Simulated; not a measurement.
`[CH3][Ge][O][SiH3]` + `[NH2][SnH3]` → `[SiH3][NH][SnH3]` + `[CH3][Ge][OH]` at 298.15 K and 1 bar (ligand exchange at the Si–O bond).

Isolated molecules relaxed with PBE0-D4/def2-TZVP; ΔE leaves out vibrations. CCSD(T)/CBS is the MP2 limit (def2-TZVPP, def2-QZVPP) plus CCSD(T) − MP2 in def2-TZVPP, frozen cores. Elements past krypton have def2 core potentials. For Ge, Sn outer-core shells are correlated without core-valence functions, which leaves a few kJ/mol of doubt a bond. Scalar relativity is left out up to krypton. Each species was taken in one conformer, which may not be the lowest.

| species | CCSD(T)/CBS energy (Eh) | H − E (kJ/mol) | S (J/(mol·K)) |
| --- | --- | --- | --- |
| `[CH3][Ge][O][SiH3]` | -2482.07221 | 191.4 | 367.8 |
| `[NH2][SnH3]` | -271.71442 | 133.6 | 290.3 |
| `[SiH3][NH][SnH3]` | -562.01692 | 180.1 | 361.7 |
| `[CH3][Ge][OH]` | -2191.75471 | 143.8 | 303.0 |

H − E and S are ideal-gas, rigid-rotor, harmonic terms from PBE0-D4/def2-TZVP, for one conformer and one mirror image of each species. 1 Eh = 2625.50 kJ/mol, R = 8.31446 J/(mol·K).

By hand: ΔE, ΔH, ΔS and ΔG.

ΔE = (-562.01692) + (-2191.75471) − (-2482.07221) − (-271.71442) = 0.01500 Eh = 39.4 kJ/mol. Δ(H − E) = 180.1 + 143.8 − 191.4 − 133.6 = -1.1, so ΔH = 38.3 kJ/mol. ΔS = 361.7 + 303.0 − 367.8 − 290.3 = 6.6 J/(mol·K). ΔG = 38.3 − 298.15 × (6.6)/1000 = 36.3 kJ/mol.

By hand: the equilibrium constant, and the temperature at which ΔG would vanish if ΔH and ΔS stayed fixed.

log₁₀ K = −ΔG/(RT ln 10) = -6.4. ΔG = 0 at ΔH/ΔS = 5803 K, far beyond where these terms or the molecules hold.

The number of gas molecules stays the same, so ΔS is small and ΔH decides. A doubt of 5 kJ/mol in ΔE shifts log₁₀ K by 0.9 here. Other conformers and mirror images would add mixing entropy, several J/(mol·K) or more a flexible species. Modes under 60 cm⁻¹, often nearly free rotors, make the harmonic entropy too high. These are equilibria of isolated gas molecules and say nothing of rates. Largest T1 diagnostic: 0.014 (customary marks: 0.02 for closed shells, 0.045 for open ones).

Wall-clock times of runs on species here (7 to 10 atoms): PBE0-D4/def2-TZVPP single point (4 runs), 1.9 to 6.5 s each on 2 threads; MP2/def2-QZVPP single point (3 runs), 9.5 to 29 s each on 2 threads, plus one NVIDIA H100 GPU for one of the runs; CCSD(T)/def2-TZVPP single point (4 runs), 2.4 s to 3.2 min each on 2 threads, plus one NVIDIA H100 GPU for 2 of the runs; PBE0-D4/def2-TZVP vibrational analysis (4 runs), 56 s to 7.9 min each on 2 threads. The processor was Arm Neoverse V1 (where recorded). Some hosts and some GPUs were shared, so the times are rough. The program was a development build.
